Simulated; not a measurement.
Input:

```yaml
crystal:
  periodic: [false, false, false]
  atoms:
    - { symbol: Zr, position_ang: [0.0, 0.0, 0.0] }
    - { symbol: Cl, position_ang: [0.0, 0.0, 2.87] }
    - { symbol: Cl, position_ang: [2.3764, 0.0, -0.8392] }
    - { symbol: F, position_ang: [-0.9326, 1.6157, -0.6593] }
    - { symbol: Cl, position_ang: [-1.1869, -2.0563, -0.8392] }
    - { symbol: O, position_ang: [1.237, -1.8784, 0.7473] }
    - { symbol: Al, position_ang: [0.633, -3.5525, 0.777] }
    - { symbol: H, position_ang: [1.2297, -4.6144, -0.1976] }
    - { symbol: H, position_ang: [-0.4931, -3.9578, 1.7776] }
    - { symbol: H, position_ang: [0.8649, -1.3134, 2.002] }
basis:
  gaussian: { orbitals: def2-SVP }
hamiltonian:
  xc: hf
relax:
  f_tol: 0.15
  max_steps: 25
  restrain:
    - { distance: [0, 5], at: 2.07, k: 30.0 }
    - { distance: [9, 1], at: 1.37, k: 30.0 }
    - { distance: [0, 1], at: 3.72, k: 30.0 }
    - { distance: [9, 5], at: 2.21, k: 30.0 }
```

Command:

```bash
$ dft run input.yaml --threads 4 --pin off --max-ram 5120MiB --backend cpu --events-out ev --progress --plain --runs-dir out
```

Hardware: 4 threads of INTEL(R) XEON(R) PLATINUM 8581C CPU @ 2.10GHz (Emerald Rapids), with other jobs on the host.

Task: Roughly how long does this run take, and how much memory?

Result: 50 s, with a peak of 0.48 GiB, for 21 ionic steps.
